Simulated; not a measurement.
Coupled-cluster diagnostics for nido-2-CB5H9 (Me for H, site b on B) (C2H11B5).

Geometry of the singlet (PBE-D4/def2-SVP):

```xyz
18

B     1.039    0.714    0.838
B    -0.770   -0.025   -1.176
B     0.327   -0.747    0.106
B    -0.721    0.631    0.454
B    -0.556    1.728   -0.971
C     0.391    1.935    0.199
C     0.321   -2.227    0.675
H     0.334    2.873    0.775
H     1.642    0.611    1.881
H    -1.666   -0.583   -1.761
H    -0.696   -2.662    0.605
H     0.610   -2.231    1.744
H     1.009   -2.909    0.136
H    -1.641    0.586    1.235
H    -1.326    2.496   -1.499
H     1.549   -0.195   -0.036
H     0.282   -0.840   -1.263
H    -0.128    0.847   -1.942
```

Correlated methods freeze 7 core orbitals.

Problem. Estimate the CCSD(T) correlation energy, the shares of MP2 and (T), T1 and the reference's ⟨S²⟩ for: charge 0, singlet, own geometry in def2-SVP; and the rough time on 4 threads of Arm Neoverse V1 on a shared host.

Solution. 
```tsv
state	basis	correlation (eV)	MP2 share (%)	(T) share (%)	T1	⟨S²⟩ (pure)	wall time
charge 0, singlet, own geometry	def2-SVP	-24.257	88.4	3.9	0.010	0.00 (0.00)	30 s
```
Customary marks for T1 are 0.02 (closed shells), 0.045 (open shells) and about 0.05 (3d metals). T1 stays under 0.02 throughout.
